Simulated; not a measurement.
Results of a calculation; reference values are marked as such.
Exchange energies: the exact (Fock) value of the Kohn-Sham orbitals and density-functional approximations, in hartree. Species: Ra [Rn] 7s2; Mo [Kr] 4d5 5s1; Cu [Ar] 3d10 4s1; Am [Rn] 5f7 7s2. Level of theory: non-relativistic Kohn-Sham, exchange-only LDA, spin-polarised, spherical densities, point nucleus (a radial shooting solver on a logarithmic mesh with Libxc functionals). Every spin shell is full or empty, so the densities are truly spherical. Functionals are evaluated on that one density, not self-consistently.

| functional | Ra | Mo | Cu | Am |
|---|---|---|---|---|
| exact | -401.127 | -119.645 | -65.4144 | -454.566 |
| LDA | -386.37 | -113.48 | -61.758 | -438.63 |
| B88 | -401.23 | -119.75 | -65.795 | -454.88 |
| PBEsol | -394.05 | -116.83 | -63.951 | -447.00 |
| revPBE | -399.95 | -119.39 | -65.620 | -453.44 |
| RPBE | -400.07 | -119.46 | -65.676 | -453.57 |
| AM05 | -387.07 | -113.94 | -62.113 | -439.38 |
| EV93 | -398.80 | -119.49 | -65.893 | -452.09 |
| APBE | -401.91 | -120.14 | -66.075 | -455.59 |
| TPSS | -399.18 | -119.46 | -65.736 | -452.48 |
| revTPSS | -397.39 | -118.65 | -65.245 | -450.56 |
| SCAN | -401.15 | -119.95 | -65.814 | -454.65 |
| MS2 | -398.30 | -119.08 | -65.482 | -451.54 |
| Tao-Mo | -397.65 | -118.80 | -65.356 | -450.85 |
| TASK | -393.93 | -116.90 | -63.857 | -446.81 |
| MVS | -401.21 | -119.73 | -65.631 | -454.74 |

Cost: 4 timed runs behind this needed 0.46 to 0.86 s of wall time each, on one thread (processor not recorded).
